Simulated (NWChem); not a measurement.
|  | SMILES | formula | geometry optimised at |
|---|---|---|---|
| A | F[C]Cl | CClF, singlet | PBE0/def2-SVP |
| B | [F][Y]([F])[F] | YF3 | PBE-D3(BJ)/def2-SVP |
| C | [O]=[Sn] | SnO, singlet | PBE0/def2-SVP |
| D | O=[Se]=O | SeO2 | B3LYP/6-31G* (spherical d) |

**Question.** Rank by vertical ionisation energy (ΔSCF), lowest first, as NWChem gives it at B3LYP/def2-SVP; def2 core potentials past Kr.

**Answer.** C (9.82 eV), A (10.72 eV), D (11.65 eV), B (12.64 eV)
